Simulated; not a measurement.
Reactions of `[OH][AlH][BH][SeH]`.

Calculated with an electronic-structure code (gas phase, PBE0-D4/def2-TZVP geometries, no zero-point term in ΔE). CCSD(T)/CBS adds triple-zeta CCSD(T) − MP2 to the extrapolated MP2 energy (def2 sets, frozen cores). This one scheme is used for every species. def2 core potentials past Kr. For In, Se outer-core shells are correlated without core-valence functions, which leaves a few kJ/mol of doubt a bond. Scalar relativity is left out up to krypton. Each species was taken in one conformer, which may not be the lowest.

(1) Order these by ΔE at CCSD(T)/CBS, lowest first. (An estimate is asked.)
A. `[OH][AlH][BH][SeH]` + H₂S → `[OH][AlH][SH]` + `B[SeH]`
B. `[OH][AlH][BH][SeH]` + `BCl` → `ClB[SeH]` + `[BH2][AlH][OH]`
C. `[OH][AlH][BH][SeH]` + `C[O][AlH2]` → `C[O][AlH][SeH]` + `[BH2][AlH][OH]`
D. `[OH][AlH][BH][SeH]` + `CC(O)F` → `CC(O)(F)[SeH]` + `[BH2][AlH][OH]`
E. `[OH][AlH][BH][SeH]` + `BO` → `B[O][AlH][OH]` + `B[SeH]`
F. `[OH][AlH][BH][SeH]` + `C#COC` → `C#CO[CH2][AlH][OH]` + `B[SeH]`
G. `[OH][AlH][BH][SeH]` + `O=CO` → `O=C(O)[SeH]` + `[BH2][AlH][OH]`
H. `[OH][AlH][BH][SeH]` + `[Cl][InH][Cl]` → `[Cl][In]([Cl])[SeH]` + `[BH2][AlH][OH]`

Largest T1 diagnostic: 0.016, for `O=CO`.

Results:

(1) E (-1.57 eV), A (-1.33 eV), F (-0.24 eV), C (-0.13 eV), H (+0.07 eV), B (+0.38 eV), G (+1.47 eV), D (+1.66 eV).

Wall-clock times of runs on species here (3 to 11 atoms): PBE0-D4/def2-TZVP relaxation (19 runs), 0.6 to 64 s each; PBE0-D4/def2-TZVP vibrational analysis (16 runs), 2.9 s to 3.9 min each. They ran on 2 to 4 threads of various AMD EPYC, Arm Neoverse and Intel Xeon processors (where recorded). Some hosts were shared with other jobs. The program was a development build.
